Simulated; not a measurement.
Q: The mean radii <r> (bohr) of the occupied orbitals of an atom or ion are listed with their occupations. All-electron calculation, Dirac Kohn-Sham, LDA (Slater exchange, VWN5 correlation), spin-unpolarised, spherical densities, point nucleus. Program: a radial shooting solver on a logarithmic mesh with Libxc functionals.

| orbital | occ. | <r> |
|---|---|---|
| 1s1/2 | 2 | 0.01158 |
| 2s1/2 | 2 | 0.04773 |
| 2p1/2 | 2 | 0.03804 |
| 2p3/2 | 4 | 0.04975 |
| 3s1/2 | 2 | 0.1252 |
| 3p1/2 | 2 | 0.1169 |
| 3p3/2 | 4 | 0.1378 |
| 3d3/2 | 4 | 0.1180 |
| 3d5/2 | 6 | 0.1240 |
| 4s1/2 | 2 | 0.2697 |
| 4p1/2 | 2 | 0.2666 |
| 4p3/2 | 4 | 0.3063 |
| 4d3/2 | 4 | 0.2993 |
| 4d5/2 | 6 | 0.3105 |
| 4f5/2 | 6 | 0.2922 |
| 4f7/2 | 8 | 0.2975 |
| 5s1/2 | 2 | 0.5450 |
| 5p1/2 | 2 | 0.5605 |
| 5p3/2 | 4 | 0.6438 |
| 5d3/2 | 4 | 0.7006 |
| 5d5/2 | 6 | 0.7289 |
| 6s1/2 | 2 | 1.206 |
| 6p1/2 | 2 | 1.348 |
| 6p3/2 | 4 | 1.657 |
| 5f5/2 | 6 | 1.040 |
| 5f7/2 | 8 | 1.090 |
| 7s1/2 | 2 | 3.706 |

Name the element and its charge. Open shells, if any, fill j = l - 1/2 first.

A: Z = 102, nobelium, charge 0: No in [Rn] 5f14 7s2. The 1s radius gives Z: for a bare nucleus <r> = (2 gamma + 1)/(2Z) with gamma = sqrt(1 - (Z/c)^2), 0.01145 bohr for Z = 102, and screening makes it slightly larger (0.01158 here). The occupations add up to 102, and the charge is Z minus that.

The calculation behind this took 0.26 s of wall time on one thread (processor not recorded).
